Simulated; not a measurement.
The nobelium ion No35+, configuration [Kr] 4d10 4f14 5s2 5p5. Calculated with a radial shooting solver on a logarithmic mesh with Libxc functionals: Dirac Kohn-Sham, PBE, spin-unpolarised, spherical densities, finite nucleus; open shells fill j = l - 1/2 first; Fermi nuclear charge, rms radius 5.9 fm (estimated from 0.836 A^(1/3) + 0.57 fm).

Radial electron density D(r) = 4 pi r^2 rho(r):

r (bohr),D(r) (e/bohr)
0.001227,51.84
0.001585,68.11
0.002064,88.13
0.002666,109.9
0.003472,132.9
0.004485,152.7
0.005839,166.2
0.007543,169.3
0.009822,161.9
0.01269,150.3
0.01652,146.4
0.02134,160.4
0.02779,187.5
0.0359,201.9
0.04674,185.8
0.06038,164.1
0.07862,177.3
0.1016,199.9
0.1322,170.2
0.1708,130.1
0.2224,141.1
0.2873,134.7
0.3741,78.91
0.4833,39.54
0.6293,18.24
0.8129,4.472
1.059,0.3414
1.367,0.006858

D(r) has 4 maxima, at r = 0.00713, 0.0359, 0.102, 0.249 bohr, and minima at 0.0155, 0.0633, 0.181 bohr, inside which lie 2.14, 10.71, 30.38 electrons.

The run behind this took 5.2 s (wall time) on one thread (processor not recorded).
